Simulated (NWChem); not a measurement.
System: AlH$_{2}$SCl$_{3}$; SMILES of its parts S.[Cl][Al]([Cl])[Cl]

```xyz
7

Al     0.1536    -0.3145     0.0780
Cl    -1.4383    -1.4482    -0.7089
Cl     0.1750    -0.0087     2.1683
Cl     2.0175    -0.3659    -0.9028
S     -0.5948     1.9398    -0.6870
H     -1.6200     2.0818     0.1850
H      0.2538     2.6672     0.0762
```
Atoms are numbered in this order, from 1.

All runs: NWChem. STO-3G and 3-21G are far too small for this property and stand as cheap habits. Coordinates come from a PBE0/def2-SVP optimisation. GIAO values for the isolated, static molecule; σ is the absolute isotropic shielding, δ = σ(reference) − σ with the isolated reference molecule computed at the same levels (1H: tetramethylsilane).

For level PBE0/pcSseg-1:

```yaml
"σ Al1 (ppm)": 449.4
"σ Cl2 (ppm)": 923.0
"σ Cl3 (ppm)": 904.7
"σ S5 (ppm)": 630.6
"δ H6 (ppm)": 2.93
```

### Question
What are these values for level Hartree-Fock/STO-3G?

### Answer
| Quantity | Value |
|---|---|
| σ Al1 (ppm) | 519.4 |
| σ Cl2 (ppm) | 1205.2 |
| σ Cl3 (ppm) | 1203.8 |
| σ S5 (ppm) | 899.4 |
| δ H6 (ppm) | 1.54 |
